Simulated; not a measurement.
Results of a calculation; reference values are marked as such.
Species: Th V. Configuration: [Xe] 4f14 5d10 6s1 6p6 6d1 (not the ground configuration).

Code: a radial shooting solver on a logarithmic mesh with Libxc functionals. Model: Dirac Kohn-Sham, LDA (Slater exchange, VWN5 correlation), spin-unpolarised, spherical densities, finite nucleus; open shells are shared between the two j in proportion to 2j + 1; Fermi nuclear charge, rms radius 5.7848 fm.

Energy parts (hartree):
total: -26504.5718
kinetic: 32039.8234
electron-nucleus: -67906.1555
Hartree: 9806.3175
exchange-correlation: -444.5572

Orbitals (lengths in bohr, moments of r in powers of bohr; <r^-3> diverges for s and p1/2; r(90%) holds 90 % of the orbital's charge):
orbital  occ.  eigenvalue (hartree)       <r^4>  r(90%)      <r>  <r^-3>  small-component weight
1s1/2       2             -4028.516   2.209e-07  0.0261  0.01412       -                1.21e-01
2s1/2       2             -747.4943  0.00003031  0.0924  0.05851       -                2.83e-02
2p1/2       2             -721.2034  0.00001740  0.0801  0.04747       -                2.85e-02
2p3/2       4             -595.1894  0.00003173  0.0933  0.05742   32600                2.43e-02
3s1/2       2             -188.3518    0.001080   0.225   0.1522       -                9.70e-03
3p1/2       2             -176.2218   0.0009179   0.216   0.1431       -                9.67e-03
3p3/2       4             -147.3667    0.001423   0.241   0.1611    8005                8.43e-03
3d3/2       4             -127.6638   0.0009062   0.216   0.1390    1422                8.33e-03
3d5/2       6             -121.7362    0.001029   0.223   0.1444    1108                8.01e-03
4s1/2       2             -48.35663     0.02225   0.476   0.3319       -                3.49e-03
4p1/2       2             -42.90134     0.02275   0.479   0.3304       -                3.39e-03
4p3/2       4             -35.45409     0.03408   0.530   0.3666    2084                2.91e-03
4d3/2       4             -26.62658     0.03633   0.541   0.3644   345.4                2.71e-03
4d5/2       6             -25.24822     0.04069   0.556   0.3754   262.0                2.59e-03
4f5/2       6             -13.65729     0.04565   0.572   0.3676   63.53                2.25e-03
4f7/2       8             -13.30576     0.04827   0.580   0.3731   59.62                2.20e-03
5s1/2       2             -11.73883      0.4161   0.986   0.6976       -                1.10e-03
5p1/2       2              -9.64977      0.5057    1.04   0.7275       -                1.01e-03
5p3/2       4              -7.92774      0.7632    1.15   0.8067   480.3                8.47e-04
5d3/2       4              -4.85095       1.332    1.32   0.9100   64.91                6.63e-04
5d5/2       6              -4.59621       1.503    1.37   0.9379   48.66                6.29e-04
6s1/2       1              -2.98874       8.890    2.12    1.504       -                2.84e-04
6p1/2       2              -2.35832       13.29    2.35    1.654       -                2.36e-04
6p3/2       4              -2.03230       20.12    2.61    1.838   90.35                1.94e-04
6d3/2     0.4              -1.24326       55.58    3.37    2.348   9.337                1.21e-04
6d5/2     0.6              -1.20660       61.55    3.46    2.412   7.060                1.15e-04

The highest occupied level is 6d5/2 at -32.833 eV. Summed over all electrons, <r^2> = 50.45 bohr^2, which gives a Langevin (diamagnetic) susceptibility term of -40 x 10^-6 cm^3/mol. The density falls to 0.001 e/bohr^3 at r = 3.73 bohr.

Cost: the calculation behind this took 0.23 s (wall time) on one thread (processor not recorded).
